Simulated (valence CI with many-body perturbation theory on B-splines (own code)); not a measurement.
# Forbidden lines of Fm XVIII

Calculated by relativistic CI+MBPT: five valence electrons over a frozen Dirac-Fock core [Xe] 4f14 5d10, radial functions for each j: 7 s, 7 p, 7 d, 7 f, 4 g, 2 h, with the one-electron correlation potential Σ1, the two-electron term Σ2, the three-electron term Σ3, Breit, model QED; selected CI, second order for the rest, scaled by the run's own slope (own B-spline code, finite nucleus).

No measured spectrum was set against this ion. As an estimate, terms of the open shell hold to a few per cent of their energy, and close levels can change places; configurations with another count of f electrons can be misplaced by thousands of cm⁻¹. Core correlation moves these levels by up to 12000 cm⁻¹, and in measured spectra 5 to 20 % of such shifts remained as error; rates that hang on mixing are uncertain with them. Among the levels kept, up to 600 cm⁻¹ of a level comes from second order outside the variational space, and about a tenth of that is noise between levels of different J, which matters for small intervals. Only levels of the ground parity were solved; by the run's estimate the other parity begins above the list, which can be wrong where configurations are misplaced.

Lines 51 to 100 of 120 in falling wavelength, among levels below 10.191 eV, chosen from the decays that carry over 1 % of a level's rate. Wavelengths and rates use the calculated energies, so an error of 2000 cm⁻¹ moves a line at 482.3 nm by 9.6 % and its rate by three times that or more. Electric multipoles are in the length gauge, E1 and E2 with the static RPA response of the core. S is in atomic units (e²a₀⁴ for E2 and M2, e²a₀⁶ for E3), for M1 in squared Bohr magnetons. Weak lines are less certain than strong ones. Lines between different terms over intervals too small for the method are left out, as are lines whose strength nearly cancels. Where a level lies close to another of its J and parity, the split of strength between their lines is uncertain.

Levels are named by their leading jj configuration (3d3/2^4 stands for four electrons in 3d with j = 3/2), which in mixed levels can hold well under half, so a name can repeat and another be missing. Letters in brackets count levels of one name in rising energy.

```csv
λ vac (nm),Upper,Lower,Type,A (s⁻¹),S (a.u.)
495.1,(5f5/2 5f7/2 6s^2 6p1/2) J=7/2 [a],(5f5/2^2 6s^2 6p1/2) J=7/2,M1,1.54e+01,5.54e-01
482.3,(5f5/2^2 5f7/2 6s^2) J=3/2 [b],(5f5/2^2 5f7/2 6s^2) J=3/2 [a],M1,2.42e+01,4.02e-01
481.2,(5f5/2 5f7/2^2 6s^2) J=7/2 [a],(5f5/2^2 6s^2 6p1/2) J=5/2,M1,1.47e+02,4.87e+00
479.6,(5f5/2^2 6s^2 6p1/2) J=9/2,(5f5/2^3 6s^2) J=9/2,E2,4.01e-02,9.09e-01
479.6,(5f5/2^2 6s^2 6p1/2) J=9/2,(5f5/2^3 6s^2) J=9/2,M1,1.55e-03,6.34e-05
466.8,(5f5/2^2 5f7/2 6s^2) J=3/2 [b],(5f5/2^2 5f7/2 6s^2) J=5/2 [a],M1,1.71e+01,2.58e-01
463.6,(5f5/2 5f7/2^2 6s^2) J=3/2 [a],(5f5/2^2 6s^2 6p1/2) J=5/2,M1,1.22e+01,1.81e-01
451.0,(5f5/2 5f7/2 6s^2 6p1/2) J=7/2 [a],(5f5/2^2 5f7/2 6s^2) J=5/2 [a],M1,1.56e+01,4.23e-01
446.3,(5f5/2 5f7/2^2 6s^2) J=9/2 [a],(5f5/2^2 5f7/2 6s^2) J=7/2 [a],M1,9.68e+01,3.19e+00
438.6,(5f5/2 5f7/2 6s^2 6p1/2) J=11/2,(5f5/2^2 5f7/2 6s^2) J=9/2,M1,1.40e+01,5.24e-01
435.3,(5f5/2 5f7/2 6s^2 6p1/2) J=5/2 [a],(5f5/2^2 6s^2 6p1/2) J=7/2,M1,3.26e+00,5.97e-02
432.2,(5f5/2 5f7/2 6s^2 6p1/2) J=9/2 [b],(5f5/2^2 5f7/2 6s^2) J=9/2,M1,7.92e+01,2.37e+00
427.4,(5f5/2 5f7/2^2 6s^2) J=7/2 [a],(5f5/2^2 5f7/2 6s^2) J=7/2 [a],M1,7.05e+01,1.63e+00
425.4,(5f5/2^2 5f7/2 6s^2) J=11/2 [b],(5f5/2^2 6s^2 6p1/2) J=9/2,M1,1.24e+02,4.26e+00
412.3,(5f5/2 5f7/2 6s^2 6p1/2) J=5/2 [a],(5f5/2^2 5f7/2 6s^2) J=3/2 [a],M1,5.35e+00,8.34e-02
409.6,(5f5/2^2 5f7/2 6s^2) J=11/2 [b],(5f5/2^2 5f7/2 6s^2) J=11/2 [a],M1,7.96e+00,2.43e-01
400.9,(5f5/2 5f7/2 6s^2 6p1/2) J=5/2 [a],(5f5/2^2 5f7/2 6s^2) J=5/2 [a],M1,7.85e+00,1.12e-01
400.0,(5f5/2^2 5f7/2 6s^2) J=5/2 [b],(5f5/2^3 6s^2) J=5/2,M1,9.50e+01,1.35e+00
392.2,(5f5/2^2 6s^2 6p1/2) J=5/2,(5f5/2^3 6s^2) J=3/2,M1,7.22e+01,9.69e-01
382.6,(5f5/2 5f7/2 6s^2 6p1/2) J=7/2 [b],(5f5/2^2 6s^2 6p1/2) J=5/2,M1,4.50e+01,7.47e-01
369.1,(5f5/2 5f7/2^2 6s^2) J=7/2 [a],(5f5/2^2 5f7/2 6s^2) J=5/2 [a],M1,7.57e+01,1.13e+00
367.7,(5f5/2 5f7/2^2 6s^2) J=3/2 [a],(5f5/2^2 5f7/2 6s^2) J=3/2 [a],M1,3.58e+02,2.64e+00
358.6,(5f5/2 5f7/2^2 6s^2) J=3/2 [a],(5f5/2^2 5f7/2 6s^2) J=5/2 [a],M1,3.20e+01,2.19e-01
358.1,(5f5/2 5f7/2^2 6s^2) J=15/2,(5f5/2^2 5f7/2 6s^2) J=13/2,M1,1.44e+02,3.92e+00
353.3,(5f5/2 5f7/2 6s^2 6p1/2) J=9/2 [a],(5f5/2^2 6s^2 6p1/2) J=9/2,M1,3.39e+01,5.54e-01
350.6,(5f5/2 5f7/2^2 6s^2) J=9/2 [a],(5f5/2^2 5f7/2 6s^2) J=9/2,M1,1.80e+02,2.87e+00
349.4,(5f5/2^2 6s^2 6p1/2) J=1/2,(5f5/2^2 5f7/2 6s^2) J=3/2 [a],M1,1.92e+01,6.06e-02
347.8,(5f5/2 5f7/2 6s^2 6p1/2) J=7/2 [b],(5f5/2^2 5f7/2 6s^2) J=7/2 [a],M1,2.29e+01,2.86e-01
345.6,(5f5/2 5f7/2 6s^2 6p1/2) J=9/2 [c],(5f5/2^2 6s^2 6p1/2) J=7/2,M1,1.39e+02,2.13e+00
342.3,(5f5/2 5f7/2 6s^2 6p1/2) J=9/2 [a],(5f5/2^2 5f7/2 6s^2) J=11/2 [a],M1,4.34e+00,6.46e-02
340.4,(5f5/2^2 6s^2 6p1/2) J=3/2,(5f5/2^3 6s^2) J=3/2,M1,4.72e+00,2.76e-02
340.2,(5f5/2 5f7/2^2 6s^2) J=11/2 [a],(5f5/2^2 5f7/2 6s^2) J=13/2,M1,2.58e+01,4.52e-01
338.9,(5f5/2 5f7/2^2 6s^2) J=7/2 [a],(5f5/2^2 5f7/2 6s^2) J=9/2,M1,4.54e+00,5.24e-02
332.3,(5f5/2 5f7/2^2 6s^2) J=5/2,(5f5/2^2 5f7/2 6s^2) J=7/2 [a],M1,1.28e+02,1.05e+00
331.4,(5f5/2^2 5f7/2 6s^2) J=3/2 [b],(5f5/2^3 6s^2) J=5/2,M1,3.97e+01,2.15e-01
329.9,(5f5/2^2 5f7/2 6s^2) J=9/2,(5f5/2^3 6s^2) J=9/2,M1,1.90e+02,2.54e+00
328.1,(5f5/2 5f7/2 6s^2 6p1/2) J=7/2 [b],(5f5/2^2 6s^2 6p1/2) J=7/2,M1,4.70e+01,4.93e-01
325.6,(5f5/2 5f7/2^2 6s^2) J=13/2 [a],(5f5/2^2 5f7/2 6s^2) J=11/2 [a],M1,3.86e+02,6.92e+00
323.4,(5f5/2 5f7/2 6s^2 6p1/2) J=7/2 [a],(5f5/2^3 6s^2) J=5/2,M1,5.91e+01,5.93e-01
310.6,(5f5/2 5f7/2^2 6s^2) J=11/2 [a],(5f5/2^2 5f7/2 6s^2) J=9/2,M1,1.35e+02,1.80e+00
310.0,(5f5/2 5f7/2 6s^2 6p1/2) J=11/2,(5f5/2^2 6s^2 6p1/2) J=9/2,M1,3.80e+02,5.03e+00
308.2,(5f5/2 5f7/2 6s^2 6p1/2) J=7/2 [b],(5f5/2^2 5f7/2 6s^2) J=5/2 [a],M1,2.46e+02,2.14e+00
306.8,(5f5/2 5f7/2 6s^2 6p1/2) J=9/2 [b],(5f5/2^2 6s^2 6p1/2) J=9/2,M1,4.05e+01,4.33e-01
301.5,(5f5/2 5f7/2 6s^2 6p1/2) J=11/2,(5f5/2^2 5f7/2 6s^2) J=11/2 [a],M1,1.12e+01,1.36e-01
300.1,(5f5/2 5f7/2 6s^2 6p1/2) J=9/2 [c],(5f5/2^2 5f7/2 6s^2) J=9/2,M1,5.52e+00,5.54e-02
298.5,(5f5/2 5f7/2 6s^2 6p1/2) J=9/2 [b],(5f5/2^2 5f7/2 6s^2) J=11/2 [a],M1,8.43e+00,8.31e-02
296.8,(5f5/2 5f7/2 6s^2 6p1/2) J=5/2 [a],(5f5/2^3 6s^2) J=5/2,M1,4.67e+01,2.72e-01
293.7,(5f5/2 5f7/2 6s^2 6p1/2) J=7/2 [a],(5f5/2^2 6s^2 6p1/2) J=9/2,M1,1.44e+01,1.09e-01
288.2,(5f5/2^2 6s^2 6p1/2) J=7/2,(5f5/2^3 6s^2) J=9/2,E2,9.27e-01,1.32e+00
288.2,(5f5/2^2 6s^2 6p1/2) J=7/2,(5f5/2^3 6s^2) J=9/2,M1,3.46e-01,2.45e-03
```

The calculation behind this needed 13 min (wall time) on one thread of Intel Xeon at 2.3 GHz. The host was shared, so the time is rough.
